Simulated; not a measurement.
Coulomb parameter of the 5d shell of the tantalum ion Ta3+ in the model configuration [Xe] 4f14 5d1 6s1, as a second difference U = [E(n + 0.25) + E(n - 0.25) - 2 E(n)] / (0.25)^2 with all orbitals relaxed. "Bare": the charge of the atom changes with n. "Screened": the 6s shell takes up the change at fixed total charge, which measures U(5d,5d) + U(6s,6s) - 2 U(5d,6s). Method: Dirac Kohn-Sham, PBE, spin-unpolarised, spherical densities, point nucleus; open shells are shared between the two j in proportion to 2j + 1; computed with a radial shooting solver on a logarithmic mesh with Libxc functionals. Estimate both.

Answer. U(bare) = 11.745 eV, U(screened by 6s) = 0.892 eV.

Cost: 5 timed runs behind this took 0.14 to 0.15 s of wall time each (median 0.14 s), on one thread (processor not recorded).
